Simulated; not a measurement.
Reactions of H5NOSn, SMILES `[NH2][SnH2][OH]`.

Program: an electronic-structure code. Geometries: PBE0-D4/def2-TZVP. ΔE: electronic, gas phase. CCSD(T)/CBS is the MP2 limit (def2-TZVPP, def2-QZVPP) plus CCSD(T) − MP2 in def2-TZVPP, frozen cores. This one scheme is used for every species. def2 core potentials past Kr. For Se, Sn outer-core shells are correlated without core-valence functions, which leaves a few kJ/mol of doubt a bond. Scalar relativity is left out up to krypton. Each species was taken in one conformer, which may not be the lowest.

```csv
reaction,CCSD(T)/CBS(def2) (kcal/mol)
`[NH2][SnH2][OH]` + `NC=O` → `O=C[NH][SnH2][OH]` + NH₃,-10.2
`[NH2][SnH2][OH]` + `COC(F)[SeH]` → `C[O][SnH2][NH2]` + `OC(F)[SeH]`,0.6
`[NH2][SnH2][OH]` + `N[SiH3]` → `[OH][SnH2][NH][SiH3]` + NH₃,-6.0
`[NH2][SnH2][OH]` + `BC` → `[BH2][SnH2][NH2]` + CH₃OH,?
`[NH2][SnH2][OH]` + `C[SiH](S)Cl` → `[OH][SnH2][SH]` + `C[SiH](N)Cl`,-17.3
```

Q: Fill in the missing values. (Best estimate.)

A: Computed: `[NH2][SnH2][OH]` + `BC` → `[BH2][SnH2][NH2]` + CH₃OH: +33.8 kcal/mol.

Largest T1 diagnostic: 0.016, for `O=C[NH][SnH2][OH]`.

Wall-clock times of runs on species here: PBE0-D4/def2-TZVP vibrational analysis (12 runs), 7 s to 5.5 min each. They ran on 2 to 4 threads of various AMD EPYC and Arm Neoverse processors (where recorded), plus one NVIDIA H100 GPU for one of the runs. Some shared hosts and GPUs; development build.
